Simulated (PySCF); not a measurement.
Method used: delta-SCF UKS SCAN, pcX-2 on the ionised atom, pcseg-1 elsewhere, spin-free X2C in PySCF. Geometries: PBE0-D3(BJ)/def2-SVP; isolated species, one conformer each. Values against the vacuum level.

Question: Rank by computed C 1s binding energy, lowest first.
A. C3 in `[OH:1][CH2:2][CH2:3][S-:4]`
B. C5 in `[CH3:1]/[CH:2]=[CH:3]/[O:4][CH3:5]`
C. C7 in `[CH2:1]=[CH:2][P@@:3]([CH3:4])(=[Se:5])[CH:6]([CH3:7])[CH3:8]`
D. C2 in `[CH2:1]=[C:2]([CH3:3])[PH:4][CH2:5][CH2:6][CH2:7][CH3:8]`

Answer: A (285.85 eV), D (290.30 eV), C (290.89 eV), B (292.41 eV).

The highest is bonded to O and 3 H, the lowest to S, C and 2 H in a species of charge -1; the range is 6.56 eV.

1 of these hole states is spin-contaminated (⟨S²⟩ 0.86, against 0.75; counted from 0.85) and less certain. The basis sets have no added diffuse functions, a weakness for anions.

Time and hardware: 4 timed runs behind this (inputs of 9 to 23 atoms) needed 23 s to 3.3 min of wall time each, on one thread of Arm Neoverse V1 or Intel Xeon Platinum 8488C (where recorded). Some hosts were shared with other jobs, which can slow a run.
